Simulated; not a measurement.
cis-NiI2(PMe2H)2 (C4H14I2NiP2). The state is a singlet with charge 0. Geometry r2SCAN-D4/def2-SVP; atoms count from 1.

Cartesian coordinates in Å:
```
Ni -1.108 0.652 -0.007
I -1.744 3.002 0.722
I -3.492 0.020 -0.617
P -0.595 -1.344 -0.559
C -1.276 -2.707 0.456
C -0.849 -1.877 -2.292
H 0.799 -1.637 -0.433
H -1.052 -2.520 1.517
H -0.834 -3.669 0.152
H -2.367 -2.730 0.329
H -1.928 -1.884 -2.506
H -0.364 -1.160 -2.971
H -0.420 -2.879 -2.449
P 0.893 1.195 0.501
C 1.697 2.563 -0.413
C 1.262 1.527 2.263
H 1.851 0.163 0.254
H 1.611 2.381 -1.494
H 2.761 2.630 -0.135
H 1.178 3.502 -0.175
H 0.713 2.426 2.575
H 0.919 0.679 2.875
H 2.345 1.669 2.408
```

In the def2 sets I takes a core potential; there is no spin–orbit coupling. The restricted singlet is unstable towards broken spin symmetry in Hartree–Fock (as tested in another run); at PBE0-D4/def2-TZVP this wasn't settled. At PBE0-D4/def2-TZVP a triplet of charge 0 lies 0.16 eV below the restricted singlet, each at its own geometry.

Question: Estimate the Mulliken populations from the PBE0/def2-TZVP orbitals of the program.

Answer: 
| atom | charge (e) | d electrons |
| --- | --- | --- |
| Ni1 | 0.00 | 8.89 |
| I2 | -0.37 | – |
| I3 | -0.37 | – |
| P4 | 0.20 | – |
| C5 | -0.39 | – |
| C6 | -0.39 | – |
| H7 | 0.03 | – |
| H8 | 0.15 | – |
| H9 | 0.14 | – |
| H10 | 0.18 | – |
| H11 | 0.18 | – |
| H12 | 0.15 | – |
| H13 | 0.14 | – |
| P14 | 0.20 | – |
| C15 | -0.39 | – |
| C16 | -0.39 | – |
| H17 | 0.03 | – |
| H18 | 0.15 | – |
| H19 | 0.14 | – |
| H20 | 0.18 | – |
| H21 | 0.18 | – |
| H22 | 0.15 | – |
| H23 | 0.14 | – |
Mulliken values depend strongly on the basis.

Question: And the Mayer bond orders between heavy atoms (over 0.3)?

Answer: Ni1–I2 0.74 (2.54 Å); Ni1–I3 0.74 (2.54 Å); Ni1–P4 0.87 (2.13 Å); Ni1–P14 0.87 (2.13 Å); P4–C5 1.01 (1.83 Å); P4–C6 1.01 (1.83 Å); P14–C15 1.01 (1.83 Å); P14–C16 1.01 (1.83 Å).
